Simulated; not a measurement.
H4SSi2, SMILES `[SiH3][Si]S` (lower singlet) (charge 0, multiplicity 1). This singlet lies 1.17 eV below the relaxed triplet at the level frozen-core CCSD(T)/cc-pVTZ.

Cartesian coordinates (Å):
SMILES: [SiH3][Si]S
```xyz
7

Si    -1.1352    -0.2233     0.2089
Si     0.8222     1.0820     0.6714
S      1.9607    -0.0268    -0.7231
H     -2.2190     0.6972    -0.2429
H     -1.5959    -0.8488     1.4827
H     -0.9696    -1.2962    -0.8122
H      3.1367     0.6159    -0.5709
```
Charge 0, spin multiplicity 1.

The restricted HF start is unstable towards unrestricted orbitals.

Q: Give the natural occupations of the active orbitals, the CASSCF energy and the corrected energy for frozen-core SC-NEVPT2@CASSCF(6e,6o)/cc-pVTZ // PBE0-D3(BJ)/def2-TZVP.

A: 
natural occupations: 1.98, 1.97, 1.93, 0.08, 0.03, 0.02
CASSCF energy: -977.8003 Ha
corrected energy: -978.1529 Ha
